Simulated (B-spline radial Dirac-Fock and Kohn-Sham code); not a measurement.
## Po⁵⁺: L2-M45M45 lines in intermediate coupling

System: Po⁵⁺, [Xe] 4f14 5d10 6s1.

Method: ΔSCF Dirac-Fock with Breit, self-energy and vacuum polarisation, finite nucleus, configuration average. Computed with an atomic code on a B-spline grid. The two-hole levels come from diagonalising the Coulomb interaction among the jj configurations; intensities are independent-particle Coulomb rates. Kinetic energies are from the vacuum level. No correlation. Open outer shells are spectators and are not coupled to the holes.

```
kinetic energy (eV)  J  leading jj holes (weight)  leading LS term (weight)  intensity (%)
            10466.4  0                M4M4 (0.99)                ³P0 (0.52)            2.0
            10493.8  2                M4M4 (1.00)                ³F2 (0.62)           17.2
            10597.7  4                M4M5 (1.00)                ¹G4 (0.85)           67.8
            10598.9  1                M4M5 (1.00)                ³P1 (1.00)            1.1
            10604.1  2                M4M5 (1.00)                ³P2 (0.51)            1.3
            10615.1  3                M4M5 (1.00)                ³F3 (1.00)            8.4
            10694.7  0                M5M5 (0.99)                ¹S0 (0.52)            0.2
            10717.5  2                M5M5 (1.00)                ¹D2 (0.49)            1.6
            10727.3  4                M5M5 (1.00)                ³F4 (0.85)            0.4
```

The strongest line, by its leading LS label ¹G4, lies at 10597.7 eV. The mean weight of the leading component is 1.00 in jj and 0.71 in LS coupling, so jj labels describe these levels better.
